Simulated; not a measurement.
Species: S3+. Configuration: [Ne] 3s2 3p1. Method: non-relativistic Kohn-Sham, PBEsol, spin-unpolarised, spherical densities, point nucleus; computed with a radial shooting solver on a logarithmic mesh with Libxc functionals.

Unscreened Slater integrals over Kohn-Sham orbitals (cm^-1).

\begin{tabular}{lr}
integral & value \\ \hline
F0(3p,3p) & 118940 \\
F2(3p,3p) & 60975 \\
F0(3p,3s) & 123840 \\
G1(3p,3s) & 83100 \\
F0(3p,2p) & 160550 \\
F2(3p,2p) & 29527 \\
G0(3p,2p) & 12170 \\
G2(3p,2p) & 12190 \\
F0(3p,2s) & 158440 \\
G1(3p,2s) & 9370.5 \\
F0(3s,3s) & 129470 \\
F0(3s,2p) & 171100 \\
G1(3s,2p) & 13657 \\
F0(3s,2s) & 169430 \\
G0(3s,2s) & 10896 \\
F0(2p,2p) & 455980 \\
F2(2p,2p) & 211110 \\
F0(2p,2s) & 430670 \\
G1(2p,2s) & 254930 \\
F0(2s,2s) & 413960 \\
\end{tabular}

Derived for the open shells (J is the average intra-shell exchange parameter used in DFT+U). 3p: J = F2/5 = 12190 cm^-1.

Time and hardware: the calculation behind this needed 0.04 s on one thread (processor not recorded).
